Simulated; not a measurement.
Problem. These are the eigenvalues of the occupied orbitals of an atom or ion with whole-number occupations (hartree). All-electron calculation, non-relativistic Kohn-Sham, TPSS, spin-polarised, spherical densities, point nucleus; meta-GGA in the generalised Kohn-Sham scheme. Program: a radial shooting solver on a logarithmic mesh with Libxc functionals.

1s up: -4039.291
1s down: -4039.285
2s up: -710.0041
2s down: -710.0008
2p up: -687.8995
2p down: -687.8944
3s up: -184.5767
3s down: -184.5374
3p up: -173.6940
3p down: -173.6568
3d up: -153.4318
3d down: -153.4034
4s up: -50.71470
4s down: -50.70159
4p up: -45.60926
4p down: -45.59314
4d up: -36.09699
4d down: -36.07454
4f up: -22.88654
4f down: -22.84973
5s up: -14.31692
5s down: -14.18336
5p up: -12.27910
5p down: -12.13608
5d up: -8.67918
5d down: -8.51494
6s up: -5.01989
6s down: -4.78053
5f up: -4.41923
6p up: -4.33616

Which element is it, and in what charge state? The configuration may be excited. Open shells, if any, are filled with parallel spins first.

Solution. Z = 96, curium, charge +8: Cm8+ in [Hg] 5f5 6p3. The list shows which subshells hold electrons but not how many an open one holds; the 1s level, -4039.3 hartree, gives Z - s = 89.9 by -(Z - s)^2/2, which with screening narrows Z to a few neighbours, and the depths of the outer levels then fix element, charge and occupations together.

The run behind this took 0.23 s of wall time on one thread (processor not recorded).
